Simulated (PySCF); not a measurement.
**Badger's rule along the sixth-period p block: bonds to H**

PBE0 in PySCF with def2-SVPD on every atom (core potentials on Tl, Pb, Bi, At), for the lowest determinant that a PBE0 search found; no spin–orbit coupling. Badger's rule says that Re = d + c·k^(−1/3) for bonds between atoms of fixed rows.

```
molecule  state (unpaired electrons)  Re (Å)  k (mdyn/Å)
     HAt      singlet (closed shell)   1.706        2.79
     BiH              triplet (π ↑↑)   1.803           ?
     PbH               doublet (π ↑)   1.858           ?
     TlH      singlet (closed shell)   1.916        1.10
```

Problem. Fix c and d from HAt and TlH.

Solution. c = (1.916 − 1.706)/(1.1^(−1/3) − 2.79^(−1/3)) = 0.813, d = 1.706 − c·2.79^(−1/3) = 1.129 Å.

Problem. Predict k of the others and set the computed values beside them.

Solution. 

```
molecule  k by the rule  k computed  difference (%)
     BiH           1.75        1.92              -9
     PbH           1.38        1.51              -8
```

The rule misses by 8 % on average, well for two fitted constants.

These are scalar-relativistic numbers at best; spin–orbit coupling would shift them, the dissociation energy most. States were picked by a PBE0 search and need not be the measured ground states.
